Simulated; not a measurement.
Reactions of CH8OSSi2, SMILES `O[SiH2]C[SiH2]S`.

Isolated molecules relaxed with PBE0-D4/def2-TZVP; ΔE leaves out vibrations. CCSD(T)/CBS adds triple-zeta CCSD(T) − MP2 to the extrapolated MP2 energy (def2 sets, frozen cores). This one scheme is used for every species, atoms too. No spin–orbit coupling; open shells (•) take unrestricted orbitals. Spin–orbit coupling would lower the free atoms: a little for C, O, S, Si. For As, Se outer-core shells are correlated without core-valence functions, so the limit isn't a true one: a few kJ/mol of doubt a bond, and 10 to 20 or more in all where bonds break to atoms. Scalar relativity is left out up to krypton. Each species was taken in one conformer, which may not be the lowest.

Q: Order these by ΔE at CCSD(T)/CBS, lowest first. (An estimate is asked.)
A. `O[SiH2]C[SiH2]S` → C• + 8 H• + O• + S• + 2 Si•
B. `O[SiH2]C[SiH2]S` → `OC[SiH2]S` + `[SiH2]`
C. `O[SiH2]C[SiH2]S` → `O[SiH2]CS` + `[SiH2]`
D. `O[SiH2]C[SiH2]S` + CH₃SH → `CS[SiH2]S` + `C[SiH2]O`
E. `O[SiH2]C[SiH2]S` + H₂Se → `S[SiH2]C[SeH]` + silanol
F. `O[SiH2]C[SiH2]S` + `BO` → `BO[SiH2]S` + `C[SiH2]O`
G. `O[SiH2]C[SiH2]S` → `[SH]`• + `O[SiH2]C[SiH2]`•
H. `O[SiH2]C[SiH2]S` + arsine → `O[SiH2]C[AsH2]` + `[SiH3]S`

A: F (-82.6 kJ/mol), D (-58.9 kJ/mol), H (+33.9 kJ/mol), E (+61.4 kJ/mol), C (+352.5 kJ/mol), G (+394.1 kJ/mol), B (+445.3 kJ/mol), A (+4458.0 kJ/mol).

Largest T1 diagnostic: 0.014, for `[SiH2]`.

Wall-clock times of runs on species here (2 to 13 atoms): PBE0-D4/def2-TZVP relaxation (17 runs), 1.3 to 69 s each; PBE0-D4/def2-TZVP vibrational analysis (14 runs), 0.9 s to 2.7 min each. They ran on 2 to 4 threads of various AMD EPYC, Arm Neoverse and Intel Xeon processors (where recorded). Some hosts were shared, and the program was a development build.
